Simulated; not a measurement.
## Match the barriers

Saddle point of CH10N2Si, singlet (CH₈N₂Si ([CH3][NH][SiH2][NH2]) + H₂ → SiNH₅ ([NH2][SiH3]) + CH₅N ([CH3][NH2]); bonds formed: Si1–H8, N2–H7; bonds broken: Si1–N2, H7–H8), PBE0-D4/def2-TZVP structure:

```xyz
14
angstrom
Si 0.2726 0.3879 1.0607
N 0.6078 -0.6016 -0.5042
C -0.0963 -0.2054 -1.7148
H 0.2299 1.8354 0.7434
H 0.8464 -0.3285 2.2250
N -1.4262 0.1351 1.3466
H 1.6522 -0.1044 -0.2327
H 2.1054 0.6024 0.5866
H 0.5749 -1.6027 -0.3482
H -1.1796 -0.2760 -1.5752
H 0.2005 -0.8241 -2.5633
H 0.1548 0.8314 -1.9463
H -2.1360 0.7786 1.0423
H -1.8062 -0.6284 1.8802
```

Computed with an electronic-structure code (basis: def2-TZVPP, with def2-QZVPP for the basis limit); correlated methods freeze the cores. B3LYP uses VWN-RPA correlation. Extrapolation: Hartree–Fock as exp(−7.88 √X), correlation as X^−2.97. Four methods, as single points on the PBE0-D4 structures, gave these electronic barriers from the start structure: 40.56, 47.44, 50.91, 61.00 kcal/mol.

Question: The methods were, in alphabetical order, B3LYP-D4, BHLYP-D4, HF, PBE-D4. Which gave which? (A judgement: the text doesn't fix the answer.)

Answer: By the calculation: PBE-D4 40.56; B3LYP-D4 47.44; BHLYP-D4 50.91; HF 61.00 kcal/mol. For comparison, CCSD(T) at an estimated basis limit (MP2 extrapolated from triple and quadruple zeta, plus CCSD(T) − MP2 in triple zeta) gives 49.20 kcal/mol.

No T1 diagnostic of these runs exceeds 0.011.

Labels in which every atom is bracketed show which atoms are joined, not bond orders.

For scale, one of the runs: CCSD(T)/def2-TZVPP, 275 basis functions, launched by `dft run in.yaml --threads 8 --pin off --events-out ev --progress --plain --max-ram 19148MiB`. Hardware: 8 CPU threads of an Arm Neoverse V2, shared host. Wall time 82 s; peak host memory 7.6 GiB.
